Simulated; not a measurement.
All-electron atom: Br III in [Ar] 3d10 4s2 4p3.

Calculated with a radial shooting solver on a logarithmic mesh with Libxc functionals: scalar-relativistic Kohn-Sham, PBE, spin-polarised, spherical densities, point nucleus; open shells are filled with parallel spins first.

Energy parts (hartree):
part                       energy
total                 -2605.20325
kinetic                2661.66655
electron-nucleus      -6253.71951
Hartree                1078.33124
exchange-correlation    -91.48153

Orbitals (lengths in bohr, moments of r in powers of bohr; <r^-3> diverges for s and p1/2):
orbital  occ.  eigenvalue (hartree)  <r^-3>
1s up       1             -490.3285       -
1s down     1             -490.3203       -
2s up       1             -64.57535       -
2s down     1             -64.57105       -
2p up       3             -57.06141    1357
2p down     3             -57.05375    1356
3s up       1              -9.63118       -
3s down     1              -9.62040       -
3p up       3              -7.25824   196.9
3p down     3              -7.24598   197.0
3d up       5              -3.33450   23.27
3d down     5              -3.31849   23.39
4s up       1              -1.58241       -
4s down     1              -1.46356       -
4p up       3              -1.08175   18.83
4p down     0              -0.96234   18.77

The highest occupied level is 4p up at -29.436 eV. For comparison, the ionisation energy in NIST's Atomic Spectra Database is 34.87 eV (measured). In exact Kohn-Sham theory the highest level is minus the ionisation energy, but local and semilocal functionals leave it too shallow, through self-interaction and a potential that decays too fast; potentials with the right tail come closer. Spin moment in Bohr magnetons: 3. The density falls to 0.001 e/bohr^3 at r = 3.52 bohr.

Time and hardware: the run behind this took 0.24 s of wall time on one thread (processor not recorded).
